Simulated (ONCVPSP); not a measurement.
**Logarithmic derivatives: caesium (Cs), ONCV**

ONCVPSP 4.0.1 input, shortened (lines: element, Z, core and valence counts, functional; n l f; lmax; l rc ep ncon nbas qcut; lloc lpopt rc5 dvloc0; l nproj debl; icmod fcfact rcfact), LDA (Perdew-Wang 92), scalar-relativistic:

```
  Cs 55.00    9    3  -001012      upf
    1    0    2.00
    2    0    2.00
    2    1    6.00
    3    0    2.00
    3    1    6.00
    3    2   10.00
    4    0    2.00
    4    1    6.00
    4    2   10.00
    5    0    2.00
    5    1    6.00
    6    0    1.00
    2
    0    3.20    0.00    3    7    3.50
    1    2.95    0.00    5    9    5.50
    2    2.65    0.26    4    8    4.30
    4    3    2.25    3.00
    0    2    3.90
    1    2    2.10
    2    3    0.60
    0    0.00    0.00
```

In the d channel the program set the typed energies aside and used 0.050, 0.650, 1.250 Ha.

The phase is arctan(r·R′/R) of the radial function R(r), unwrapped; energies in Ha, scanned from -2 to 5 Ha. A pole is an energy at which the radial function vanishes at the test radius. The pseudo phase is shifted by a multiple of π to meet the all-electron one at the reference energy, and phase errors are pseudo minus all-electron; the curves can meet again beyond the range given. Levels narrower than the energy grid can be missing from the lists of poles.

Question: For each channel, where are the poles, and over which energies does the pseudopotential scatter like the atom?

Answer:

```json
{"channel": "s", "radius (bohr)": "3.24", "reference energy (Ha)": "-0.08", "poles, all-electron": "-0.93, 1.43, 4.96", "poles, pseudo": "-0.93, 1.35, 3.73", "unbroken range about the reference energy with phases within 0.05 rad": "below 1.8", "phase error 1 Ha above the reference energy (rad)": "-0.007"}
{"channel": "p", "radius (bohr)": "3.00", "reference energy (Ha)": "-0.50", "poles, all-electron": "-0.28, 2.53", "poles, pseudo": "-0.28, 2.53", "unbroken range about the reference energy with phases within 0.05 rad": "below 3.9", "phase error 1 Ha above the reference energy (rad)": "-0.001"}
{"channel": "d", "radius (bohr)": "2.69", "reference energy (Ha)": "0.05", "poles, all-electron": "1.00, 4.80", "poles, pseudo": "1.00, 4.69", "unbroken range about the reference energy with phases within 0.05 rad": "the whole range", "phase error 1 Ha above the reference energy (rad)": "-0.000"}
```

Phases in the p channel:

```json
{"E (Ha)": "-1.98", "all-electron": "1.338", "pseudo": "1.338"}
{"E (Ha)": "-1.80", "all-electron": "1.318", "pseudo": "1.318"}
{"E (Ha)": "-1.62", "all-electron": "1.292", "pseudo": "1.292"}
{"E (Ha)": "-1.44", "all-electron": "1.256", "pseudo": "1.256"}
{"E (Ha)": "-1.26", "all-electron": "1.201", "pseudo": "1.201"}
{"E (Ha)": "-1.08", "all-electron": "1.105", "pseudo": "1.105"}
{"E (Ha)": "-0.90", "all-electron": "0.883", "pseudo": "0.883"}
{"E (Ha)": "-0.72", "all-electron": "0.059", "pseudo": "0.058"}
{"E (Ha)": "-0.54", "all-electron": "-1.154", "pseudo": "-1.154"}
{"E (Ha)": "-0.36", "all-electron": "-1.496", "pseudo": "-1.496"}
{"E (Ha)": "-0.18", "all-electron": "-1.640", "pseudo": "-1.640"}
{"E (Ha)": "0.00", "all-electron": "-1.741", "pseudo": "-1.741"}
{"E (Ha)": "0.18", "all-electron": "-1.844", "pseudo": "-1.844"}
{"E (Ha)": "0.36", "all-electron": "-1.984", "pseudo": "-1.985"}
{"E (Ha)": "0.54", "all-electron": "-2.238", "pseudo": "-2.240"}
{"E (Ha)": "0.72", "all-electron": "-2.816", "pseudo": "-2.819"}
{"E (Ha)": "0.90", "all-electron": "-3.687", "pseudo": "-3.689"}
{"E (Ha)": "1.08", "all-electron": "-4.162", "pseudo": "-4.163"}
{"E (Ha)": "1.26", "all-electron": "-4.370", "pseudo": "-4.370"}
{"E (Ha)": "1.44", "all-electron": "-4.480", "pseudo": "-4.480"}
{"E (Ha)": "1.62", "all-electron": "-4.549", "pseudo": "-4.549"}
{"E (Ha)": "1.80", "all-electron": "-4.597", "pseudo": "-4.597"}
{"E (Ha)": "1.98", "all-electron": "-4.633", "pseudo": "-4.633"}
{"E (Ha)": "2.16", "all-electron": "-4.663", "pseudo": "-4.663"}
{"E (Ha)": "2.34", "all-electron": "-4.688", "pseudo": "-4.688"}
{"E (Ha)": "2.52", "all-electron": "-4.711", "pseudo": "-4.711"}
{"E (Ha)": "2.70", "all-electron": "-4.733", "pseudo": "-4.734"}
{"E (Ha)": "2.88", "all-electron": "-4.755", "pseudo": "-4.756"}
{"E (Ha)": "3.06", "all-electron": "-4.778", "pseudo": "-4.780"}
{"E (Ha)": "3.24", "all-electron": "-4.804", "pseudo": "-4.808"}
{"E (Ha)": "3.42", "all-electron": "-4.836", "pseudo": "-4.843"}
{"E (Ha)": "3.60", "all-electron": "-4.878", "pseudo": "-4.890"}
{"E (Ha)": "3.78", "all-electron": "-4.941", "pseudo": "-4.965"}
{"E (Ha)": "3.96", "all-electron": "-5.046", "pseudo": "-5.106"}
{"E (Ha)": "4.14", "all-electron": "-5.273", "pseudo": "-5.473"}
{"E (Ha)": "4.32", "all-electron": "-5.931", "pseudo": "-6.545"}
{"E (Ha)": "4.50", "all-electron": "-6.981", "pseudo": "-7.297"}
{"E (Ha)": "4.68", "all-electron": "-7.404", "pseudo": "-7.535"}
{"E (Ha)": "4.86", "all-electron": "-7.565", "pseudo": "-7.639"}
```

Cost: the ONCVPSP run behind this needed 3.7 s on one thread (processor not recorded).
